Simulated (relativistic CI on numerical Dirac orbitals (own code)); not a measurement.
# Sg LXXXVIII: q coefficients and field-shift factors

These numbers are calculated, not measured: Dirac-Coulomb-Breit CI, orbitals from a KLI potential per configuration, derivatives by finite differences, unscaled Slater integrals, QED left out (own radial code, finite nucleus).

Configuration list (outside the closed core [Ne]): 3s2 3p6 3d, 3s2 3p5 3d2, 3s2 3p4 3d3, 3s 3p6 3d2, 3p6 3d3, 3s 3p5 3d3, 3s2 3p6 4s, 3s2 3p6 4p. Levels of other configurations are missing.

With x = (α/α₀)² − 1 an excitation energy changes as ω = ω₀ + qx; K = 2q/ω₀ is the relative enhancement. Terms are leading LS components, so labels can repeat. The field-shift factor is F = δν/δ⟨r²⟩ for the transition from the lowest level.

Lowest level 3s2 3p6 3d 2D_3/2.

```
               Level  ω₀ (cm⁻¹)   q (cm⁻¹)  F (GHz/fm²)
   3s2 3p6 3d 2D_5/2    3283401  3.437e+06          587
 3s2 3p5 3d2 4D°_3/2    3395299     401500          404
 3s2 3p5 3d2 4D°_1/2    3463627     428300          411
 3s2 3p5 3d2 4F°_5/2    3483977     389500          414
 3s2 3p5 3d2 2G°_7/2    3491595     364600          418
 3s2 3p5 3d2 2P°_3/2    3832336     438600          429
 3s2 3p5 3d2 4D°_5/2    6590096  3.819e+06          995
 3s2 3p5 3d2 4G°_9/2    6629502  3.778e+06         1030
 3s2 3p5 3d2 4F°_7/2    6686215  3.801e+06         1020
 3s2 3p5 3d2 4D°_3/2    6745138  3.828e+06          989
3s2 3p5 3d2 2H°_11/2    6758061   3.75e+06         1040
 3s2 3p5 3d2 4P°_5/2    6760590  3.812e+06         1000
 3s2 3p5 3d2 2G°_7/2    6784406  3.791e+06         1000
```

At this charge energies of transitions that change n are usually good to better than 1 %, and those within a shell (Δn = 0) to a few per cent.

**Question.** Which transition from the lowest level has the largest |K|?

**Answer.** 3s2 3p6 3d 2D_5/2 at 3283401 cm⁻¹, K = 2.09.
